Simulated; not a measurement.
Reaction (cleavage of the Al–Si bond): `C[CH2][AlH][SiH3]` + HI → `C[CH2][AlH][I]` + SiH₄

Calculated with an electronic-structure code (gas phase, PBE0-D4/def2-TZVP geometries, no zero-point term in ΔE). CCSD(T)/CBS is the MP2 limit (def2-TZVPP, def2-QZVPP) plus CCSD(T) − MP2 in def2-TZVPP, frozen cores. This one scheme is used for every species. DFT in def2-TZVPP. B3LYP here is the variant with VWN-RPA as its local correlation; programs differ in this. def2 core potentials past Kr. For I outer-core shells are correlated without core-valence functions, which leaves a few kJ/mol of doubt a bond. Each species was taken in one conformer, which may not be the lowest.

`C[CH2][AlH][SiH3]`:

Cartesian coordinates in Å:
```
C 0.160 1.339 -1.193
C 0.895 1.244 0.142
Al 0.524 -0.340 1.238
Si -1.073 -2.029 0.423
H 0.394 0.491 -1.844
H 0.418 2.248 -1.744
H -0.925 1.341 -1.058
H 1.983 1.284 -0.013
H 0.681 2.125 0.763
H 1.259 -0.513 2.641
H -2.414 -1.418 0.175
H -1.278 -3.175 1.353
H -0.624 -2.597 -0.884
```

HI:

Cartesian coordinates in Å:
```
I 0.638 -0.355 0.338
H -0.638 0.355 -0.338
```

`C[CH2][AlH][I]`:

Cartesian coordinates in Å:
```
C 1.019 -0.563 -0.634
C 0.410 0.101 0.597
Al -1.461 0.642 0.498
I -2.721 0.273 -1.611
H 0.965 0.086 -1.511
H 2.072 -0.818 -0.478
H 0.494 -1.485 -0.896
H 0.498 -0.554 1.475
H 0.976 1.001 0.871
H -2.252 1.317 1.689
```

SiH₄:

Z-matrix (Å, degrees):
```
Si
H 1 1.485
H 1 1.485 2 109.5
H 1 1.485 2 109.5 3 -120.0
H 1 1.485 2 109.5 3 120.0
```

```json
{"level": "PBE-D4", "ΔE (kJ/mol)": "-145.4", "difference from CCSD(T)/CBS": "20.1"}
{"level": "r2SCAN-D4", "ΔE (kJ/mol)": "-160.2", "difference from CCSD(T)/CBS": "5.3"}
{"level": "PBE0-D4", "ΔE (kJ/mol)": "-153.2", "difference from CCSD(T)/CBS": "12.3"}
{"level": "B3LYP-D4", "ΔE (kJ/mol)": "-158.4", "difference from CCSD(T)/CBS": "7.1"}
{"level": "ωB97X-V", "ΔE (kJ/mol)": "-159.3", "difference from CCSD(T)/CBS": "6.2"}
{"level": "ωB97M-V", "ΔE (kJ/mol)": "-165.7", "difference from CCSD(T)/CBS": "-0.2"}
{"level": "B2PLYP", "ΔE (kJ/mol)": "-165.0", "difference from CCSD(T)/CBS": "0.5"}
{"level": "PBE", "ΔE (kJ/mol)": "-145.5", "difference from CCSD(T)/CBS": "20.0"}
{"level": "r2SCAN", "ΔE (kJ/mol)": "-160.6", "difference from CCSD(T)/CBS": "4.9"}
{"level": "PBE0", "ΔE (kJ/mol)": "-153.3", "difference from CCSD(T)/CBS": "12.2"}
{"level": "B3LYP", "ΔE (kJ/mol)": "-158.2", "difference from CCSD(T)/CBS": "7.3"}
{"level": "HF/def2-TZVPP", "ΔE (kJ/mol)": "-179.2", "difference from CCSD(T)/CBS": "-13.7"}
{"level": "MP2/def2-TZVPP", "ΔE (kJ/mol)": "-175.9", "difference from CCSD(T)/CBS": "-10.4"}
{"level": "SCS-MP2/def2-TZVPP", "ΔE (kJ/mol)": "-172.1", "difference from CCSD(T)/CBS": "-6.6"}
{"level": "CCSD/def2-TZVPP", "ΔE (kJ/mol)": "-160.2", "difference from CCSD(T)/CBS": "5.3"}
{"level": "CCSD(T)/def2-TZVPP", "ΔE (kJ/mol)": "-159.3", "difference from CCSD(T)/CBS": "6.2"}
{"level": "HF/def2-QZVPP", "ΔE (kJ/mol)": "-179.1", "difference from CCSD(T)/CBS": "-13.6"}
{"level": "MP2/def2-QZVPP", "ΔE (kJ/mol)": "-179.4", "difference from CCSD(T)/CBS": "-13.9"}
{"level": "SCS-MP2/def2-QZVPP", "ΔE (kJ/mol)": "-175.5", "difference from CCSD(T)/CBS": "-10.0"}
{"level": "HF/CBS(def2)", "ΔE (kJ/mol)": "-179.0", "difference from CCSD(T)/CBS": "-13.5"}
{"level": "MP2/CBS(def2)", "ΔE (kJ/mol)": "-182.1", "difference from CCSD(T)/CBS": "-16.6"}
{"level": "CCSD/CBS(def2)", "ΔE (kJ/mol)": "-166.4", "difference from CCSD(T)/CBS": "-0.9"}
{"level": "CCSD(T)/CBS", "ΔE (kJ/mol)": "-165.5", "difference from CCSD(T)/CBS": "0"}
```

Largest T1 diagnostic among the species: 0.011.

From PBE to PBE0 (25 % exact exchange), in def2-TZVPP and without D4, ΔE moves by −7.8 kJ/mol. In def2-TZVPP, CCSD(T) changes the Hartree–Fock value by +19.9 kJ/mol (the triples alone add +0.9 kJ/mol) and MP2 changes it by +3.3 kJ/mol.

CCSD(T)/CBS has its own doubt, a few kJ/mol and more with outer-core shells, so smaller differences from it don't rank the levels.

Wall-clock times of runs on species here (2 to 13 atoms): B97M-V/def2-TZVPP single point (2 runs), 0.9 to 2 s each on 2 threads; PBE-D4/def2-TZVPP single point (4 runs), 0.4 to 4.1 s each on 2 to 4 threads; r2SCAN-D4/def2-TZVPP single point (4 runs), 0.8 to 8.5 s each on 2 to 4 threads; CCSD(T)/def2-QZVPP single point (2 runs), 2.6 to 12 s each on 2 threads; PBE0-D4/def2-TZVP relaxation (4 runs), 2 s to 2.7 min each on 2 to 4 threads; CCSD(T)/def2-TZVPP single point (4 runs), 0.8 s to 3 min each on 2 to 4 threads. They ran on Arm Neoverse N1 or Arm Neoverse V1 (where recorded). Some hosts were shared, and the program was a development build.
